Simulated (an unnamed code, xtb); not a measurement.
One start, two levels: Hf(OH)4 (intended: bonds 4 Hf–O, 4 H–O), every atom displaced at random, sigma 0.10 A.

```xyz
9

Hf     0.3349     0.2447    -0.0907
O      0.0043     0.2991    -2.0581
H     -0.6826     0.6828    -1.9711
O      0.6913     1.4074     1.0903
H     -0.3194     1.7282     1.4949
O     -1.4681    -0.5080     0.2923
H     -1.9406    -1.5102     0.0370
O      1.4101    -1.3692     0.2355
H      1.9703    -0.9746     0.9700
```
Charge 0, spin multiplicity 3 (an excited state: d0 Hf(OH)4 has a closed-shell singlet ground state).

With GFN2-xTB (xtb) the first stationary point (minimum) lies 321.8 kJ/mol below the start; the intended bonds are there; point group C2.

What does PBE0/def2-TZVP with def2 ECPs, unrestricted (unnamed code) give from the same start?

The same Hf–O and O–H bonds in a different shape: the first stationary point (minimum) lies 550.6 kJ/mol below the start; two Hf–O bonds are long, with their O atoms drawn close together, and the H atoms point further away from Hf (at the start and with GFN2-xTB they fall within the distance cutoff of Hf, but these contacts are not bonds); point group C2.
Bond lengths (Å): Hf1–O2 2.145, Hf1–O4 1.923, Hf1–O6 2.145, Hf1–O8 1.923, O2–H3 0.963, O4–H5 0.951, O6–H7 0.963, O8–H9 0.951; angles (°): O2–Hf1–O4 147.3, O2–Hf1–O6 59.9, O2–Hf1–O8 98.4, O4–Hf1–O6 98.3, O4–Hf1–O8 110.6, O6–Hf1–O8 147.3, Hf1–O2–H3 122.0, Hf1–O4–H5 166.7, Hf1–O6–H7 122.0, Hf1–O8–H9 167.3. Spin–orbit coupling is left out, which matters for heavy atoms. The multiplicity was held at 3; the singlet ground state was not computed.
GFN2-xTB: This xTB method has no spin polarisation; the multiplicity only sets the occupations.
PBE0: <S²> = 2.01. Bonds are judged by distance (1.2 times the sum of covalent radii, 1.32 for bridging hydrogen, 1.5 where pieces are held stiffly; atoms across a flat four-ring of two O, N, S or halogen bridges, and doubly bridged s-block atoms, are not joined).
